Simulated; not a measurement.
Ideal-gas functions of `[CH3][GeH][OH]` radical at 600 K and 1 bar, from a frequency run at PBE0-D4/def2-TZVP.

Molar mass 105.66 g/mol, point group C1 (symmetry number 1), electronic degeneracy 2, moments of inertia 36.17, 79.159, 108.875 u Å². Harmonic wavenumbers (cm⁻¹, unscaled): 98, 194, 269, 532, 593, 654, 692, 778, 842, 909, 1241, 1441, 1449, 1998, 3060, 3153, 3168, 3896.

Use S(trans) = R[1.5 ln M + 2.5 ln T − 1.1517]; rotational temperatures θ = 24.2544 K / I; S(rot) = R[ln(√π/σ · √(T³/θAθBθC)) + 1.5]; for each mode x = 1.438777 ν̃/T, S = R[x/(eˣ − 1) − ln(1 − e⁻ˣ)] and H = RT x/(eˣ − 1); 1 cm⁻¹ = 0.0119627 kJ/mol; R = 8.31446 J/(mol·K).

Q: By hand: the entropy, in J/(mol·K).

A: Translation 181.5. Rotation: θ = 0.6706, 0.3064, 0.2228 K, giving 109.8. Vibration, mode by mode: 20.37, 14.75, 12.10, 6.83, 6.05, 5.38, 5.00, 4.24, 3.75, 3.31, 1.77, 1.20, 1.18, 0.40, 0.05, 0.04, 0.04, 0.01, in all 86.5. Electronic 5.8. Sum 383.6 J/(mol·K).

Q: By hand: H − E and G − E in kJ/mol, counted from the electronic energy.

A: Zero-point energy ½ × 24967 × 0.0119627 = 149.3; thermal vibration 27.4; translation, rotation and pV give 4 RT = 20.0. H − E = 196.7 kJ/mol, and G − E = 196.7 − 600 × 383.6/1000 = -33.5 kJ/mol.

Vibration gives 23 % of the entropy, 20.4 J/(mol·K) of it from the mode under 150 cm⁻¹: soft modes count most, and the harmonic formula is weakest for them. The sum counts one conformer and one mirror image; others add a mixing term.

Wall-clock times of runs on this molecule (8 atoms): PBE0-D4/def2-TZVP relaxation, 6.5 s; PBE0-D4/def2-TZVP vibrational analysis, 25 s. They ran on 4 threads of AMD EPYC 9R45. The hosts were shared with other jobs. The program was a development build.
